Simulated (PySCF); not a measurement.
**Static response to an electric field**

Compound: C3H12OSi2.
Geometry (GFN2-xTB, Å), atoms numbered from 1 in this order:
```xyz
18
C3H12OSi2 angstrom
O     -2.530    0.537   -1.229
C     -1.803    0.882   -0.076
C     -1.369   -0.331    0.748
Si    -0.033   -1.408   -0.083
C      1.707   -0.766    0.327
Si     2.105    1.040   -0.118
H     -1.988   -0.044   -1.774
H     -0.923    1.487   -0.345
H     -2.484    1.511    0.506
H     -1.005    0.028    1.711
H     -2.258   -0.930    0.952
H     -0.204   -1.419   -1.548
H     -0.188   -2.791    0.392
H      2.424   -1.412   -0.181
H      1.889   -0.905    1.394
H      3.543    1.271    0.044
H      1.731    1.310   -1.508
H      1.378    1.945    0.777
```

Level: CAM-B3LYP/def2-SVPD (PySCF), static field, nuclei fixed, core orbitals frozen in the response. The polarisability tensor in these axes (au):

```
x   102.91   3.00   0.93
y     3.00  96.71  -0.69
z     0.93  -0.69  84.56
```

Question: Give the principal values, the mean and the anisotropy Δα = √{½[(α1 − α2)² + (α2 − α3)² + (α1 − α3)²]}.

Answer: Principal values 84.45, 95.58 and 104.15 au; mean 94.73 au = 14.04 Å³ = 15.62 × 10⁻⁴⁰ C²·m²/J; Δα = 17.10 au (18 % of the mean).

Question: What is the dipole moment, and where does it point?

Answer: (1.76, -0.75, 1.12) D, 2.21 D in size, pointing from the negative to the positive side. Measured along this direction, the outermost atoms are O1 at the negative end and H15 and H16 at the positive end.

Question: Molar refractivity from α?

Answer: Lorentz–Lorenz: R = (4π/3)N_A α = 2.5225 cm³/(mol·Å³) × 14.04 Å³ = 35.4 cm³/mol, in the limit of long wavelengths.

Question: Rayleigh depolarisation ratio (linearly polarised light, static tensor)?

Answer: ρ = 3Δα²/(45ᾱ² + 4Δα²) = 877.5/(403784 + 1170.0) = 0.00217.

Question: Give the eigenvalues of the traceless quadrupole moment Θ = ½Σq(3rr − r²1), origin at the centre of nuclear charge.

Answer: -8.48, 0.68, 7.81 D·Å. The values depend on the origin, since the dipole doesn't vanish. The electronic extent ⟨r²⟩ about the same centre is 1256 bohr², a root-mean-square distance of 2.31 Å for the 66 electrons.

Isolated species at its GFN2-xTB geometry (one conformer only).

The run behind these numbers computed excited states as well. On an Arm Neoverse N1 with one thread, shared host with 64 logical CPUs at a one-minute load of 52, this took 97 s of wall time and 0.97 GiB of memory at its peak.
